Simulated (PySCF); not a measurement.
These 2 structures share the formula C10H10O2. Theory: PBE0-D3(BJ)/def2-SVP geometry optimisation, gas phase (PySCF). Energies are electronic, without zero-point or thermal terms, for one conformer each. No frequencies were run at this level. Point groups hold within 0.08 Å.

**Question.** Order them by energy at this level, lowest first, and give relative energies in kcal/mol.
A. `[CH2:1]=[CH:2][c:3]1[cH:4][cH:5][c:6]([O:7][C:8]([CH3:9])=[O:10])[cH:11][cH:12]1` with C1–C2–C3–C4 -179°, C5–C6–O7–C8 9°, C6–O7–C8–C9 179° (4-acetoxystyrene)
B. `[O:1]=[C:2]([OH:3])[c:4]1[cH:5][cH:6][c:7]([CH:8]2[CH2:9][CH2:10]2)[cH:11][cH:12]1` with O1–C2–O3–H 0°, O1–C2–C4–C5 -178°, C6–C7–C8–C9 -144°

**Answer.** B (0.0), A (9.9).

As drawn, the lower has a three-membered ring and an O–H bond, which the higher lacks; the higher has a C=C bond outside aromatic rings, which the lower lacks.

| SMILES | E (Eh) | E rel (kcal/mol) | dipole (D) | point group | A, B, C (MHz) |
| --- | --- | --- | --- | --- | --- |
| O=C(O)c1ccc(C2CC2)cc1 | -536.55409 | 0.0 | 2.49 | near Cs | 3066, 450.2, 405.0 |
| C=Cc1ccc(OC(C)=O)cc1 | -536.53835 | 9.9 | 1.80 | near Cs | 3502, 425.1, 380.4 |

Of two timed runs behind this (PBE0-D3(BJ)/def2-SVP geometry optimisation; inputs of 22 atoms), the shorter took 11 min of wall time and the longer 12 min, on one thread (processor not recorded).
